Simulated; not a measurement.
Reactions of C₂H₂FNO, SMILES `N=C=C(O)F`.

Computed with an electronic-structure code on PBE0-D4/def2-TZVP structures; ΔE is electronic, products minus reactants. CBS: MP2 limit from def2 TZ/QZ plus the TZ coupled-cluster correction, frozen cores. This one scheme is used for every species, atoms too. Open shells (•) are unrestricted, without spin–orbit coupling. Spin–orbit coupling would lower the free atoms: a little for C, F, O. Bonds to Se are less sure, by a few kJ/mol each and by 10 to 20 or more in all where they break to atoms, as the def2 sets lack core-valence functions. Scalar relativity is left out up to krypton. Each species was taken in one conformer, which may not be the lowest.

```tsv
reaction	HF/CBS(def2) (kcal/mol)
`N=C=C(O)F` + H₂Se → `N=C=C(F)[SeH]` + H₂O	-4.0
`N=C=C(O)F` → 2 C• + F• + 2 H• + N• + O•	426.8
`N=C=C(O)F` → `FC1=NCO1`	-15.9
`N=C=C(O)F` + NH₃ → `N=C=C(N)O` + H–F	-4.0
`N=C=C(O)F` + H₂ → `N=C=CF` + H₂O	-25.3
`N=C=C(O)F` → `NC(F)=C=O`	-12.4
`N=C=C(O)F` + H₂O → `N=C=C(O)O` + H–F	-1.1
`N=C=C(O)F` → `N=C(F)C=O`	-36.4
```

(1) Give the CCSD(T)/CBS values in the same order. (An estimate is asked.)

Largest T1 diagnostic: 0.016, for `NC(F)=C=O`.

Results:

(1) The calculation gave: -9.4, 683.1, -14.9, -7.9, -23.1, -11.1, -3.0, -31.9 kcal/mol.

Wall-clock times of runs on species here (2 to 9 atoms): PBE0-D4/def2-TZVP relaxation (13 runs), 0.15 to 75 s each on 2 to 4 threads; PBE0-D4/def2-TZVP vibrational analysis (12 runs), 0.15 s to 3.1 min each on 2 threads. They ran on various AMD EPYC, Arm Neoverse and Intel Xeon processors (where recorded). Some hosts were shared, so the times are rough. The program was a development build.
